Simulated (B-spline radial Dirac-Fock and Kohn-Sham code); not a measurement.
## Kohn-Sham estimates against Dirac-Fock for the levels of Lr³³⁺

System: lawrencium as Lr³³⁺ in the configuration 1s2 2s2 2p6 3s2 3p6 3d10 4s2 4p6 4d10 4f14 5s2 5p6 5d2.

The density-functional columns are spherical, spin-unpolarised Dirac-Kohn-Sham results without Breit or QED terms: −ε is minus the orbital energy of the initial state and ΔSCF the difference of two total energies. The reference in the last column comes from ΔSCF Dirac-Fock with Breit, self-energy and vacuum polarisation, finite nucleus, configuration average. All numbers are from a B-spline atomic structure program, in eV; a selection of levels is shown. The Kohn-Sham columns are given as differences from the reference. For the 1s level of heavy atoms much of the gap between ΔSCF and the reference is the Breit and QED part, -1105.3 eV here; for other levels the error of the functional can be larger.

```csv
level,LDA −ε − DF,LDA ΔSCF − DF,Dirac-Fock
K (1s),+160.8,+1118.6,154011.5
L1 (2s),-197.9,+4.0,31146.5
L2 (2p1/2),-97.3,+167.5,30157.8
L3 (2p3/2),-175.2,+17.0,23412.2
M1 (3s),-146.3,-74.3,8974.8
M2 (3p1/2),-114.7,-37.1,8523.2
M3 (3p3/2),-120.7,-55.1,6907.3
M4 (3d3/2),-93.5,-16.6,6218.9
M5 (3d5/2),-98.2,-25.0,5919.0
N1 (4s),-91.8,-53.8,3190.0
N2 (4p1/2),-78.3,-39.9,2977.9
N3 (4p3/2),-77.1,-42.5,2522.7
N4 (4d3/2),-59.3,-24.0,2191.9
N5 (4d5/2),-59.2,-24.8,2111.6
N6 (4f5/2),-37.7,-1.1,1679.6
N7 (4f7/2),-38.5,-2.3,1657.2
O1 (5s),-29.9,-7.6,1442.2
O2 (5p1/2),-18.3,+3.7,1342.5
O3 (5p3/2),-19.5,+0.4,1199.6
"O4,5 (5d)",-16.1,+2.9,1045.2
```

Values without a named source are computed, but for edge energies of neutral atoms, which are taken from tables.
